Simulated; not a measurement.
Reactions of H₆N₂OSi, SMILES `N[SiH](N)O`.

Calculated with an electronic-structure code (gas phase, PBE0-D4/def2-TZVP geometries, no zero-point term in ΔE). CBS: MP2 limit from def2 TZ/QZ plus the TZ coupled-cluster correction, frozen cores. This one scheme is used for every species, atoms too. Open shells (•) are unrestricted, without spin–orbit coupling. Elements past krypton have def2 core potentials. Bonds to Sb are less sure, by a few kJ/mol each and by 10 to 20 or more in all where they break to atoms, as the def2 sets lack core-valence functions. One conformer a species, not always the lowest.

(1) Order these by ΔE at CCSD(T)/CBS, lowest first. (Estimate.)
A. `N[SiH](N)O` → H• + `[NH][SiH](N)O`•
B. `N[SiH](N)O` + `C=C([SiH3])CCl` → `N[SiH](O)CCl` + `C=C(N)[SiH3]`
C. `N[SiH](N)O` + CH₃OH → `CO[SiH](N)N` + H₂O
D. `N[SiH](N)O` → `N[Si]N` + H₂O
E. `N[SiH](N)O` + `C[BH][SbH2]` → `CB[SiH](N)N` + `[OH][SbH2]`
F. `N[SiH](N)O` + `CB(N)O[SiH3]` → `N[Si](N)(O)O[SiH3]` + `CBN`
G. `N[SiH](N)O` → `NO` + `N[SiH]`
H. `N[SiH](N)O` + `F[C](F)F`• → `[NH][SiH](N)O`• + trifluoromethane

Largest T1 diagnostic: 0.015, for `N[SiH]`.

Results:

(1) F (-5.0 kcal/mol), C (-0.7 kcal/mol), H (+6.6 kcal/mol), B (+21.7 kcal/mol), E (+41.4 kcal/mol), D (+56.7 kcal/mol), A (+121.0 kcal/mol), G (+137.5 kcal/mol).

Wall times of runs on species here (3 to 14 atoms): PBE0-D4/def2-TZVP relaxation (19 runs), 0.8 s to 2.1 min each on 2 to 4 threads, plus one NVIDIA H100 GPU for 2 of the runs; PBE0-D4/def2-TZVP vibrational analysis (15 runs), 0.8 s to 9.6 min each on 2 to 4 threads. They ran on various AMD EPYC and Arm Neoverse processors (where recorded). Some hosts and some GPUs were shared with other jobs. The program was a development build.
